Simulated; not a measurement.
All-electron atom: Fr22+ in [Kr] 4d10 4f14 5s2 5p1 6p2 (not the ground configuration).

Method: scalar-relativistic Kohn-Sham, B86b exchange with PBE correlation, spin-polarised, spherical densities, finite nucleus; open shells are filled with parallel spins first (spin-orbit coupling, left out, can overturn this in heavy ions); Fermi nuclear charge, rms radius 5.6951 fm; computed with a radial shooting solver on a logarithmic mesh with Libxc functionals.

Energy parts (Ry):
total: -48090.8472
kinetic: 55374.4714
electron-nucleus: -118133.0454
Hartree: 15483.6722
exchange-correlation: -815.9455

Orbitals (lengths in bohr, moments of r in powers of bohr; r(max) is where P^2 peaks; r(90%) holds 90 % of the orbital's charge):
orbital,occ.,eigenvalue (Ry),r(90%),r(max)
1s up,1,-7488.546,0.0273,0.008955
1s down,1,-7488.509,0.0273,0.008955
2s up,1,-1403.796,0.0969,0.05253
2s down,1,-1403.776,0.0969,0.05253
2p up,3,-1193.665,0.0934,0.04425
2p down,3,-1193.635,0.0934,0.04425
3s up,1,-376.4188,0.235,0.1482
3s down,1,-376.3954,0.235,0.1482
3p up,3,-317.1290,0.244,0.1496
3p down,3,-317.1026,0.244,0.1496
3d up,5,-261.2220,0.229,0.1220
3d down,5,-261.1961,0.229,0.1220
4s up,1,-120.5787,0.498,0.3307
4s down,1,-120.5337,0.498,0.3308
4p up,3,-101.0311,0.537,0.3505
4p down,3,-100.9815,0.537,0.3505
4d up,5,-79.85055,0.570,0.3538
4d down,5,-79.79320,0.570,0.3538
4f up,7,-56.87615,0.594,0.3101
4f down,7,-56.81307,0.592,0.3100
5s up,1,-52.09764,0.968,0.6752
5s down,1,-51.86405,0.967,0.6746
5p up,1,-45.33428,1.06,0.7329
5p down,0,-45.08887,1.05,0.7325
5d up,0,-37.50525,1.17,0.7986
5d down,0,-37.24622,1.16,0.7980
6s up,0,-29.37781,1.63,1.218
6s down,0,-28.93456,1.62,1.208
6p up,2,-26.39204,1.76,1.314
6p down,0,-25.89468,1.75,1.307

The highest occupied level is 6p up at -359.08 eV. The configuration is held as typed, so some empty levels lie below it. The density falls to 0.001 e/bohr^3 at r = 2.29 bohr. The electron density at the nucleus is 4.462e+06 e/bohr^3 (large components only). Summed over all electrons, <r^2> = 11.18 bohr^2, which gives a Langevin (diamagnetic) susceptibility term of -8.86 x 10^-6 cm^3/mol. The spin density at the nucleus is -20.77 e/bohr^3 (1s -13.16, 2s 3.96, 3s 5.08, 4s 0.44, 5s -17.09).

The calculation behind this took 0.28 s of wall time on one thread (processor not recorded).
